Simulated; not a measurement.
Species: the mendelevium ion Md4+. Configuration: [Rn] 5f11. Calculated with a radial shooting solver on a logarithmic mesh with Libxc functionals: Dirac Kohn-Sham, PBE, spin-unpolarised, spherical densities, point nucleus; open shells fill j = l - 1/2 first.

Normalised radial functions P(r) = r R(r) (large component), r in bohr:

| r | 6p1/2 |
|---|---|
| 0.00185 | 0.0345 |
| 0.002487 | 0.0448 |
| 0.003317 | 0.0581 |
| 0.00446 | 0.0763 |
| 0.005948 | 0.0991 |
| 0.007997 | 0.1280 |
| 0.01067 | 0.1597 |
| 0.01423 | 0.1896 |
| 0.01913 | 0.2063 |
| 0.02551 | 0.1900 |
| 0.0343 | 0.1167 |
| 0.04575 | -0.0186 |
| 0.06151 | -0.1878 |
| 0.08203 | -0.2821 |
| 0.1103 | -0.1779 |
| 0.1471 | 0.1242 |
| 0.1978 | 0.3820 |
| 0.2638 | 0.2361 |
| 0.3546 | -0.2836 |
| 0.473 | -0.5668 |
| 0.636 | -0.1472 |
| 0.8482 | 0.6183 |
| 1.14 | 1.0374 |
| 1.521 | 0.8709 |
| 2.045 | 0.4451 |
| 2.727 | 0.1419 |
| 3.667 | 0.0237 |
| 4.891 | 0.0019 |

6p1/2: eigenvalue -82.131 eV, 4 radial nodes at r = 0.0442, 0.132, 0.305, 0.673 bohr, <r> = 1.32 bohr, 90 % of the charge inside 1.89 bohr.

Cost: the calculation behind this took 0.17 s of wall time on one thread (processor not recorded).
